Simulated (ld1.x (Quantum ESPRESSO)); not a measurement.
## Au: excitation energies, all-electron against PAW

```
Element                 : gold (Au)
Generator               : ld1.x (Quantum ESPRESSO) 7.5
Type                    : PAW
Functional              : LDA (PZ)
Relativity              : fully relativistic
Frozen core             : [Kr] 4d10 4f14
Valence charge          : 19
Reference configuration : 5s2 5p6 5d9 6s2 6p0
Partial waves           : 5s (bound): rcut 1.20, rcutus 1.40 bohr; 6s (bound): rcut 1.20, rcutus 1.40 bohr; 5p (bound): rcut 1.40, rcutus 1.65 bohr; 6p (bound, empty): rcut 1.40, rcutus 1.65 bohr; 5d (bound): rcut 1.40, rcutus 1.45 bohr; 5d channel at 0.55 Ry: rcut 1.40, rcutus 1.45 bohr; 5f channel at 0.15 Ry: rcut 1.25, rcutus 1.65 bohr; 5f channel at 1.45 Ry: rcut 1.25, rcutus 1.65 bohr
Local potential         : all-electron potential smoothed inside 1.50 bohr (lloc = -1)
Core correction         : Bessel-smoothed model core, default radius (core density twice the valence density)
Augmentation charge     : PSQ, inside the norm-conserving radii
```

Open shells are filled in proportion to 2j + 1 (rel_dist='average').

Energies are relative to the spin-unpolarised reference configuration 5s2 5p6 5d9 6s2 6p0; without spin polarisation the order of configurations can differ from experiment.

```tsv
valence configuration	charge	ΔE all-electron (eV)	error AE − PS (meV)
5s2 5p6 5d10 6s1 6p0	0	-1.624	-1.0
5s2 5p6 5d10 6s0 6p0	+1	8.167	-0.7
5s2 5p6 5d9 6s0 6p0	+2	29.688	-0.6
5s2 5p6 5d10 6s0.5 6p0	+0.5	2.332	-0.7
5s1 5p6 5d10 6s1 6p0	+1	113.861	-27
5s2 5p6 5d9 6s1 6p0	+1	10.782	-0.3
5s2 5p5 5d10 6s1 6p0	+1	65.922	-8.8
```

The ghost test of this file was not conclusive.

The run behind this took 4.8 s of wall time on one thread (processor not recorded).
